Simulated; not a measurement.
Consider the substitution at a C–Si bond: `CO[SiH](C)[SeH]` + `OB(F)F` → `COB(F)F` + `CO[SiH2][SeH]`.

Computed with an electronic-structure code on PBE0-D4/def2-TZVP structures; ΔE is electronic, products minus reactants. CCSD(T)/CBS is the MP2 limit (def2-TZVPP, def2-QZVPP) plus CCSD(T) − MP2 in def2-TZVPP, frozen cores. This one scheme is used for every species. Functionals use def2-TZVPP. B3LYP here is the variant with VWN-RPA as its local correlation; programs differ in this. For Se outer-core shells are correlated without core-valence functions, which leaves a few kJ/mol of doubt a bond. Scalar relativity is left out up to krypton. One conformer a species, not always the lowest.

`CO[SiH](C)[SeH]`:

Cartesian coordinates in Å:
```
C 2.026 0.684 -0.113
O 0.998 -0.237 -0.395
Si -0.491 -0.181 0.289
C -1.486 -1.533 -0.491
Se -1.547 1.817 -0.089
H 1.734 1.700 -0.402
H 2.908 0.396 -0.686
H 2.285 0.681 0.952
H -0.366 -0.309 1.766
H -2.464 -1.616 -0.012
H -1.638 -1.335 -1.555
H -0.963 -2.487 -0.394
H -0.998 2.421 1.130
```

`OB(F)F`:

Cartesian coordinates in Å:
```
O 0.158 -0.222 -0.979
B 0.173 0.109 0.325
F 1.314 0.432 0.897
F -0.928 0.124 1.065
H -0.717 -0.442 -1.308
```

`COB(F)F`:

Cartesian coordinates in Å:
```
C 0.773 0.460 -0.618
O 0.360 -0.047 0.639
B -0.859 -0.556 0.847
F -1.171 -1.010 2.047
F -1.785 -0.631 -0.103
H 1.052 1.508 -0.496
H 1.647 -0.103 -0.949
H -0.016 0.379 -1.367
```

`CO[SiH2][SeH]`:

```xyz
10

C     0.079    0.720   -1.537
O    -0.318    0.652   -0.184
Si    0.357   -0.398    0.878
Se   -0.809   -0.387    2.816
H     1.082    1.150   -1.636
H     0.074   -0.269   -2.010
H    -0.627    1.362   -2.065
H     0.377   -1.755    0.271
H     1.737    0.007    1.255
H    -1.954   -1.082    2.213
```

| level | ΔE (kcal/mol) | difference from CCSD(T)/CBS |
| --- | --- | --- |
| PBE-D4 | 26.8 | -0.5 |
| r2SCAN-D4 | 27.4 | 0.1 |
| B3LYP-D4 | 25.6 | -1.7 |
| ωB97X-V | 25.5 | -1.8 |
| ωB97M-V | 27.0 | -0.3 |
| B2PLYP | 25.6 | -1.7 |
| PBE | 25.9 | -1.4 |
| MP2/def2-TZVPP | 28.7 | 1.4 |
| SCS-MP2/def2-TZVPP | 26.2 | -1.1 |
| CCSD/def2-TZVPP | 26.2 | -1.1 |
| CCSD(T)/def2-TZVPP | 26.6 | -0.7 |
| HF/def2-QZVPP | 22.1 | -5.2 |
| MP2/def2-QZVPP | 29.0 | 1.7 |
| SCS-MP2/def2-QZVPP | 26.7 | -0.6 |
| MP2/CBS(def2) | 29.4 | 2.1 |
| CCSD/CBS(def2) | 26.9 | -0.4 |
| CCSD(T)/CBS | 27.3 | 0 |

Largest T1 diagnostic among the species: 0.012.

The D4 term adds +1.6 kcal/mol with B3LYP and +0.9 kcal/mol with PBE0; it sums over pairs of atoms, weighted by their polarisabilities, and B3LYP, whose exchange is more repulsive, gets the larger term. In def2-TZVPP, CCSD(T) changes the Hartree–Fock value by +4.4 kcal/mol (the triples alone add +0.5 kcal/mol) and MP2 changes it by +6.4 kcal/mol.

CCSD(T)/CBS has its own doubt, a few kJ/mol and more with outer-core shells, so smaller differences from it don't rank the levels.

Wall-clock times of runs on species here (5 to 13 atoms): PBE-D4/def2-TZVPP single point (4 runs), 0.8 to 2.5 s each on 2 to 4 threads, plus one NVIDIA H100 GPU for one of the runs; B3LYP-D4/def2-TZVPP single point (4 runs), 1.1 to 4.4 s each on 2 to 4 threads, plus one NVIDIA H100 GPU for one of the runs; wB97X-V/def2-TZVPP single point (4 runs), 1.9 to 8 s each on 2 to 4 threads, plus one NVIDIA H100 GPU for one of the runs; MP2/def2-QZVPP single point (3 runs), 8 to 25 s each on 2 to 4 threads, plus one NVIDIA H100 GPU for one of the runs; CCSD(T)/def2-TZVPP single point (4 runs), 7 s to 2.3 min each on 2 to 4 threads, plus one NVIDIA H100 GPU for one of the runs; PBE0-D4/def2-TZVP vibrational analysis (3 runs), 20 s to 2.2 min each on 2 to 4 threads. They ran on various AMD EPYC, Arm Neoverse and Intel Xeon processors (where recorded). Some hosts and some GPUs were shared, so the times are rough. The program was a development build.
